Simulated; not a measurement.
Reactions of BGeH₇Si, SMILES `[BH2][GeH2][SiH3]`.

Gas-phase electronic energies from the program, PBE0-D4/def2-TZVP geometries. CCSD(T)/CBS adds triple-zeta CCSD(T) − MP2 to the extrapolated MP2 energy (def2 sets, frozen cores). This one scheme is used for every species, atoms too. Functionals use def2-TZVPP. B3LYP here is the variant with VWN-RPA as its local correlation; programs differ in this. Open shells (•) are unrestricted, without spin–orbit coupling. Spin–orbit coupling would lower the free atoms: a little for B, Si; clearly for Ge. For As, Ge outer-core shells are correlated without core-valence functions, so the limit isn't a true one: a few kJ/mol of doubt a bond, and 10 to 20 or more in all where bonds break to atoms. Scalar relativity is left out up to krypton. Each species was taken in one conformer, which may not be the lowest.

```csv
reaction,HF/CBS(def2) (eV),B3LYP-D4 (eV)
`[BH2][GeH2][SiH3]` + PH₃ → `[BH2][GeH2][PH2]` + SiH₄,-0.09,-0.03
`[BH2][GeH2][SiH3]` + `[SiH3][GeH2][SiH3]` → `[SiH3][GeH2][SiH2][GeH2][SiH3]` + BH₃,-0.21,-0.34
`[BH2][GeH2][SiH3]` + `CC(=N)F` → `[BH2][GeH2][C](C)=N` + `F[SiH3]`,-1.22,-1.10
`[BH2][GeH2][SiH3]` + HCl → `[BH2][GeH2][Cl]` + SiH₄,-0.85,-0.54
`[BH2][GeH2][SiH3]` + `CN[SiH2]N` → `BN[SiH2]NC` + `[SiH3][GeH3]`,-1.58,-1.58
`[BH2][GeH2][SiH3]` + CH₃OH → `[BH2][GeH2][O]C` + SiH₄,-0.24,-0.02
`[BH2][GeH2][SiH3]` + `O[SiH3]` → `[SiH3][O][GeH2][SiH3]` + BH₃,-0.63,-0.38
`[BH2][GeH2][SiH3]` → B• + Ge• + 7 H• + Si•,22.79,29.50
`[BH2][GeH2][SiH3]` + H₂S → `[SiH3][GeH2][SH]` + BH₃,-0.61,-0.47
`[BH2][GeH2][SiH3]` + `[SiH3]C[AsH2]` → `B[AsH]C[SiH3]` + `[SiH3][GeH3]`,-0.28,-0.30
```

Question: Give the CCSD(T)/CBS values in the same order. (Best estimate.)

Answer: The calculation gave: -0.02, -0.32, -1.23, -0.49, -1.50, 0.02, -0.31, 29.53, -0.42, -0.31 eV.

Largest T1 diagnostic: 0.014, for B•.

Wall times of runs on species here (2 to 17 atoms): PBE0-D4/def2-TZVPP single point (23 runs), 0.2 to 7.5 s each on 2 to 4 threads, plus one NVIDIA H100 GPU for 2 of the runs; CCSD(T)/def2-TZVPP single point (23 runs), 0.25 s to 4.5 min each on 2 to 4 threads, plus one NVIDIA H100 GPU for 2 of the runs. They ran on various AMD EPYC, Arm Neoverse and Intel Xeon processors (where recorded). Some hosts and some GPUs were shared, and the program was a development build.
